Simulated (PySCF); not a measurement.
**Level dependence for Mo(CO)6 (SMILES [O+]#[C-]->[Mo](<-[C-]#[O+])(<-[C-]#[O+])(<-[C-]#[O+])(<-[C-]#[O+])<-[C-]#[O+])**

Geometry:
```tsv
atom	x (Å)	y (Å)	z (Å)
Mo1	0.002	0.001	0.002
C2	-0.014	0.001	1.982
O3	-0.033	0.006	3.116
C4	0.008	0.010	-1.978
O5	0.007	0.023	-3.112
C6	1.982	0.003	0.003
O7	3.117	-0.003	-0.007
C8	-1.977	-0.014	-0.012
O9	-3.112	-0.028	-0.024
C10	-0.006	1.980	0.007
O11	-0.011	3.115	0.013
C12	0.014	-1.979	0.003
O13	0.025	-3.114	0.008
```

Two-component X2C with spin–orbit coupling, PySCF, GFN2-xTB geometry. At PBE/x2c-SVPall-2c (x2c-SVPall-2c with free s on Mo), spin–orbit X2C, in dichloromethane: σ(Mo, atom 1), ppm = 2166; σ(C2), ppm = 9.8.

**Question.** How do these values move with PBE/x2c-SVPall-2c (x2c-SVPall-2c with free s on Mo), spin–orbit X2C, in water; PBE/x2c-SVPall-2c (x2c-SVPall-2c with free s on Mo), spin–orbit X2C?

**Answer.** 
```
                                                                        level  σ(Mo, atom 1), ppm  σ(C2), ppm  basis functions
PBE/x2c-SVPall-2c (x2c-SVPall-2c with free s on Mo), spin–orbit X2C, in water                2164         9.6              247
          PBE/x2c-SVPall-2c (x2c-SVPall-2c with free s on Mo), spin–orbit X2C                2177        10.6              247
```

σ(Mo, atom 1), ppm: from 2164 (PBE/x2c-SVPall-2c (x2c-SVPall-2c with free s on Mo), spin–orbit X2C, in water) to 2177 (PBE/x2c-SVPall-2c (x2c-SVPall-2c with free s on Mo), spin–orbit X2C). σ(C2), ppm: from 9.6 (PBE/x2c-SVPall-2c (x2c-SVPall-2c with free s on Mo), spin–orbit X2C, in water) to 10.6 (PBE/x2c-SVPall-2c (x2c-SVPall-2c with free s on Mo), spin–orbit X2C).

Cost: 3 timed runs behind this (inputs of 13 atoms) took 79 s to 2.1 min of wall time each, on one thread of Intel Xeon 6975P-C. The hosts were shared, so the times are rough.
